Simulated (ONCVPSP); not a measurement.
**An odd input for ONCVPSP 4.0.1 (La)**

Command:

```bash
oncvpsp.x < La.dat > La.out
```

Input:

```
# ATOM AND REFERENCE CONFIGURATION
# atsym  z   nc   nv     iexc    psfile
  La 57.00    9    3  -116133      upf
#
#   n    l    f
    1    0    2.00
    2    0    2.00
    2    1    6.00
    3    0    2.00
    3    1    6.00
    3    2   10.00
    4    0    2.00
    4    1    6.00
    4    2   10.00
    5    0    2.00
    5    1    6.00
    5    2    1.00
#
# PSEUDOPOTENTIAL AND OPTIMIZATION
# lmax
    3
#
#   l,   rc,      ep,       ncon, nbas, qcut
    0    1.60    0.00    4   14    4.20
    1    1.80    0.00    4    8    5.20
    2    2.45    0.00    4    7    4.20
    3    2.00    0.44    4    7    6.30
#
# LOCAL POTENTIAL
# lloc, lpopt,  rc(5),   dvloc0
    4    5    1.60    1.00
#
# VANDERBILT-KLEINMAN-BYLANDER PROJECTORs
# l, nproj, debl
    0    2    1.20
    1    2    1.50
    2    1    2.30
    3    3    1.90
#
# MODEL CORE CHARGE
# icmod, fcfact, rcfact
    3    2.00    1.25
#
# LOG DERIVATIVE ANALYSIS
# epsh1, epsh2, depsh
   -3.00    5.00    0.02
#
# OUTPUT GRID
# rlmax, drl
    6.00    0.01
#
# TEST CONFIGURATIONS
# ncnf
    4
# nvcnf
#   n    l    f
    4
    5    0    2.00
    5    1    6.00
    5    2    1.00
    6    0    2.00
#
    4
    5    0    2.00
    5    1    6.00
    5    2    1.00
    6    0    1.00
#
    3
    5    0    2.00
    5    1    6.00
    5    2    0.00
#
    5
    5    0    2.00
    5    1    6.00
    5    2    0.00
    6    0    2.00
    6    1    1.00
#
```

This is an input that runs to its end, with one change: nbas of l = 0 set to 14. The unchanged file is no sound one. Note: no bound ghost flagged; GHOST(+) flagged for s at 72.1 eV.

Q: How does the run end?

A: The program refuses the input: "test_data: must have ncon+3 <= nbas <= ncon+5, l= 0".

```
ONCVPSP  (Optimized Norm-Conservinng Vanderbilt PSeudopotential)
scalar-relativistic version 4.0.1

test_data: must have ncon+3 <= nbas <= ncon+5, l=   0
 for nproj=2
ERROR: test_data found   1 ERROR; stopping
```
